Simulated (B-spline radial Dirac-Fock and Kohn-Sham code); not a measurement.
Photoabsorption cross section of Lr⁺ by shell

System: the Lr⁺ ion, [Rn] 5f14 7s2.

Model: the independent-particle Dirac-Slater model, thresholds from Dirac-Fock. Program: a radial atomic solver.

Computed thresholds (eV): K 152970.7, L1 30105.7, L2 29116.4, L3 22371.5, M1 7948.3, M2 7495.2, M3 5883.9, M4 5192.0, M5 4893.1, N1 2198.7, N2 1986.3, N3 1539.6, N4 1208.7, N5 1130.8, N6 693.7, N7 672.3, O1 533.5, O2 442.9, O3 326.6, O4 193.2, O5 175.9, O6 25.84, O7 23.28, P1 88.72, P2 58.51, P3 39.01, Q1 13.09.

```tsv
photon energy (eV)	total (b)	K (%)	L (%)	M (%)	N (%)	O (%)	P (%)	Q (%)
32.9	3.363e+06	–	–	–	–	94.9	–	5.1
36.6	4.264e+06	–	–	–	–	97.0	–	3.0
68	2.104e+07	–	–	–	–	82.2	17.7	0.2
96.5	2.502e+07	–	–	–	–	93.6	6.3	0.1
199	4.025e+06	–	–	–	–	93.8	6.1	0.1
218	2.524e+06	–	–	–	–	91.8	8.0	0.2
412	944500	–	–	–	–	92.7	7.1	0.2
423	952000	–	–	–	–	93.0	6.8	0.2
484	1.044e+06	–	–	–	–	94.8	5.1	0.1
542	1.044e+06	–	–	–	–	95.5	4.3	0.1
677	951400	–	–	–	5.2	91.2	3.5	0.1
1120	2.786e+06	–	–	–	82.2	17.2	0.6	0.0
1180	2.841e+06	–	–	–	83.8	15.6	0.5	0.0
1660	1.701e+06	–	–	–	84.8	14.6	0.6	0.0
1910	1.274e+06	–	–	–	84.3	15.1	0.6	0.0
13300	51160	–	–	73.6	20.8	5.0	0.5	0.0
16400	30100	–	–	73.6	20.7	5.1	0.6	0.0
20600	16810	–	–	73.5	20.6	5.2	0.6	0.0
58900	4240	–	74.2	18.9	5.3	1.4	0.2	0.0
74800	2275	–	74.4	18.7	5.3	1.4	0.2	0.0
78300	2018	–	74.4	18.7	5.2	1.4	0.2	0.0
119000	670.5	–	74.6	18.6	5.2	1.4	0.2	0.0
```

Run: 10 s of CPU time on 1 thread of Intel(R) Xeon(R) Platinum 8259CL CPU @ 2.50GHz (shared host), peak memory 0.52 GiB.
